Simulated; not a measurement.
Cost and result for the atomization energy of C3H7B2F, SMILES `B/C=C(/B)CF` (13 atoms, 12 bonds).

```xyz
13

B    -0.242    0.220   -1.907
C     0.159   -0.752   -0.761
C     0.133   -0.283    0.508
B     0.499   -1.119    1.726
C    -0.293    1.143    0.595
F    -0.551    1.580   -0.753
H     0.625    0.697   -2.586
H    -1.327    0.102   -2.407
H     0.459   -1.784   -0.921
H     0.462   -0.668    2.836
H     0.831   -2.256    1.563
H     0.475    1.820    0.975
H    -1.230    1.301    1.132
```

The species carries charge 0 and has multiplicity 1. The geometry is a stationary point of PBE0-D4/def2-TZVP. It is one conformer, not always the lowest. Program: an electronic-structure code. All runs use 4 threads of an Arm Neoverse V1 on a shared host. Times are those of one run each, without the atoms' runs, and a repeat can differ threefold. Electronic energies, without spin–orbit coupling; frozen cores. CCSD(T)/CBS adds CCSD(T) − MP2 in def2-TZVPP to the MP2 limit, and its time is that of the two runs behind it. T1 = 0.013. B3LYP takes the VWN-RPA correlation (the form of Gaussian; ORCA's B3LYP/G).

CCSD(T)/CBS is a level of theory with its own doubt, some kJ/mol a heavy atom from the limit and from the frozen cores, so smaller differences don't rank the functionals.

| level | functions | atomization (kcal/mol) | difference from CCSD(T)/CBS | per bond |
| --- | --- | --- | --- | --- |
| CCSD(T)/def2-TZVPP | 284 | 1189.6 | -25.4 | -2.1 |
| PBE-D4/def2-TZVPP (with forces) | 284 | 1253.1 | 38.1 | 3.2 |
| r2SCAN-D4/def2-TZVPP (with forces) | 284 | 1231.9 | 16.9 | 1.4 |
| B2PLYP/def2-TZVPP | 284 | 1213.4 | -1.6 | -0.1 |
| MP2/def2-QZVPP | 552 | 1228.3 | 13.3 | 1.1 |
| B3LYP-D4/def2-TZVPP (with forces) | 284 | 1226.6 | 11.6 | 1.0 |
| PBE0-D4/def2-TZVPP | 284 | 1233.1 | 18.1 | 1.5 |
| ωB97M-V/def2-TZVPP (with forces) | 284 | 1227.4 | 12.4 | 1.0 |
| ωB97X-V/def2-TZVPP | 284 | 1223.4 | 8.4 | 0.7 |
| CCSD(T)/CBS(def2) | – | 1215.0 | 0.0 | 0.0 |

Order the runs by time, with rough figures. (Estimate.)

The calculation gave: PBE-D4/def2-TZVPP (with forces) 3.1 s; PBE0-D4/def2-TZVPP 3.7 s; r2SCAN-D4/def2-TZVPP (with forces) 6 s; B3LYP-D4/def2-TZVPP (with forces) 6.5 s; B2PLYP/def2-TZVPP 7.5 s; ωB97X-V/def2-TZVPP 9.5 s; ωB97M-V/def2-TZVPP (with forces) 14 s; MP2/def2-QZVPP 37 s; CCSD(T)/def2-TZVPP 5.2 min; CCSD(T)/CBS(def2) 5.8 min.

The D4 term adds +9.7 kcal/mol with B3LYP and +5.1 kcal/mol with PBE0; it sums over pairs of atoms, weighted by their polarisabilities, and B3LYP, whose exchange is more repulsive, gets the larger term. From PBE to PBE0 (25 % exact exchange), in def2-TZVPP and without D4, the atomization energy moves by −19.0 kcal/mol: exact exchange takes away binding that semilocal exchange gives to molecules. In def2-TZVPP, CCSD(T) changes the Hartree–Fock value by +261.6 kcal/mol (the triples alone add +17.5 kcal/mol) and MP2 changes it by +285.4 kcal/mol; breaking electron pairs costs correlation energy, which Hartree–Fock lacks.
